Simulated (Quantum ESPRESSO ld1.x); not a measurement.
The run below uses ld1.x (Quantum ESPRESSO 7.5).

```
 &input
    atom='U',
    iswitch=1,
    rel=2,
    dft='PW91',
    config='[Rn] 5f3 6d1 7s2',
    rel_dist='average',
    verbosity='high',
    lsmall=.true.,
    prefix='ld1',
    max_out_wfc=37,
    file_charge='ld1.rho',
 /
```

Command: `OMP_NUM_THREADS=1 ld1.x < ld1.in > ld1.out`

It prints (banner and zero overlaps left out):

```
     Program LD1 v.7.5 starts

 classical turning point too close to mesh           7           0          -1
     --------------------------- All-electron run ----------------------------

     dirac relativistic calculation

     atomic number is 92.00
     dft =PW91   lsd =0 sic =0 latt =0  beta=0.20 tr2=1.0E-14
     Exchange-correlation= PW91
                           (   1   4   2   2   0   0   0)
     mesh =2141 r(mesh) =  99.30654 a.u. xmin = -8.00 dx = 0.00800
     1 Ry =  13.60569312 eV, c = 137.03599908

     n l j   nl                  e(Ry)          e(Ha)          e(eV)
     Spin orbit split results
     1 0 0.5 1S 1( 2.00)   -8514.334479600   -4257.167239800-115843.4220760
     2 0 0.5 2S 1( 2.00)   -1590.060275593    -795.030137797 -21633.8721568
     2 1 0.5 2P 1( 2.00)   -1532.867147419    -766.433573709 -20855.7200061
     2 1 1.5 2P 1( 4.00)   -1251.313775844    -625.656887922 -17024.9912347
     3 0 0.5 3S 1( 2.00)    -401.341912290    -200.670956145  -5460.5348960
     3 1 0.5 3P 1( 2.00)    -375.433068978    -187.716534489  -5108.0271247
     3 1 1.5 3P 1( 4.00)    -310.557829241    -155.278914621  -4225.3545216
     4 0 0.5 4S 1( 2.00)    -102.247492793     -51.123746397  -1391.1480095
     4 1 0.5 4P 1( 2.00)     -90.591615906     -45.295807953  -1232.5617255
     4 1 1.5 4P 1( 4.00)     -73.677707620     -36.838853810  -1002.4362799
     3 2 1.5 3D 1( 4.00)    -269.689662846    -134.844831423  -3669.3147911
     3 2 2.5 3D 1( 6.00)    -256.536611874    -128.268305937  -3490.3584160
     5 0 0.5 5S 1( 2.00)     -22.704007956     -11.352003978   -308.9037649
     5 1 0.5 5P 1( 2.00)     -18.187433671      -9.093716836   -247.4526412
     5 1 1.5 5P 1( 4.00)     -14.187155422      -7.093577711   -193.0260830
     4 2 1.5 4D 1( 4.00)     -55.162120658     -27.581060329   -750.5188857
     4 2 2.5 4D 1( 6.00)     -52.053875257     -26.026937628   -708.2290526
     6 0 0.5 6S 1( 2.00)      -3.502817528      -1.751408764    -47.6582603
     5 2 1.5 5D 1( 4.00)      -7.594249114      -3.797124557   -103.3250229
     5 2 2.5 5D 1( 6.00)      -7.001595600      -3.500797800    -95.2615611
     4 3 2.5 4F 1( 6.00)     -27.725540407     -13.862770204   -377.2251944
     4 3 3.5 4F 1( 8.00)     -26.915935537     -13.457967769   -366.2099590
     6 1 0.5 6P 1( 2.00)      -2.201278155      -1.100639077    -29.9499151
     6 1 1.5 6P 1( 4.00)      -1.548781743      -0.774390871    -21.0722491
     5 3 2.5 5F 1( 1.29)      -0.274436401      -0.137218201     -3.7338975
     5 3 3.5 5F 1( 1.71)      -0.213477754      -0.106738877     -2.9045128
     6 2 1.5 6D 1( 0.40)      -0.196837481      -0.098418741     -2.6781104
     6 2 2.5 6D 1( 0.60)      -0.160697587      -0.080348794     -2.1864021
     7 0 0.5 7S 1( 2.00)      -0.314958746      -0.157479373     -4.2852320
     Averaged results
     1 0     1S 1( 2.00)   -8514.334479600   -4257.167239800-115843.4220760
     2 0     2S 1( 2.00)   -1590.060275593    -795.030137797 -21633.8721568
     2 1     2P 1( 6.00)   -1345.164899702    -672.582449851 -18301.9008252
     3 0     3S 1( 2.00)    -401.341912290    -200.670956145  -5460.5348960
     3 1     3P 1( 6.00)    -332.182909154    -166.091454577  -4519.5787226
     4 0     4S 1( 2.00)    -102.247492793     -51.123746397  -1391.1480095
     4 1     4P 1( 6.00)     -79.315677049     -39.657838524  -1079.1447618
     3 2     3D 1(10.00)    -261.797832263    -130.898916132  -3561.9409660
     5 0     5S 1( 2.00)     -22.704007956     -11.352003978   -308.9037649
     5 1     5P 1( 6.00)     -15.520581505      -7.760290753   -211.1682690
     4 2     4D 1(10.00)     -53.297173417     -26.648586709   -725.1449858
     6 0     6S 1( 2.00)      -3.502817528      -1.751408764    -47.6582603
     5 2     5D 1(10.00)      -7.238657006      -3.619328503    -98.4869458
     4 3     4F 1(14.00)     -27.262909053     -13.631454526   -370.9307742
     6 1     6P 1( 6.00)      -1.766280547      -0.883140273    -24.0314711
     5 3     5F 1( 3.00)      -0.239602889      -0.119801444     -3.2599634
     6 2     6D 1( 1.00)      -0.175153545      -0.087576772     -2.3830854
     7 0     7S 1( 2.00)      -0.314958746      -0.157479373     -4.2852320

     final scf error:  8.9E-16 reached in  35 iterations

     Etot =  -56170.336148 Ry,  -28085.168074 Ha, -764236.356246 eV

     Ekin =   68940.996256 Ry,   34470.498128 Ha,  937990.038656 eV
     Encl = -145097.214427 Ry,  -72548.607214 Ha,-1974148.172498 eV
     Eh   =   20947.851943 Ry,   10473.925971 Ha,  285010.045117 eV
     Exc  =    -961.969920 Ry,    -480.984960 Ha,  -13088.267522 eV
```

Run on one thread of a shared host, so times are rough (Intel(R) Xeon(R) Processor @ 2.60GHz): 0.79 s of CPU time, 2 s wall, 35 iterations on 2141 mesh points.
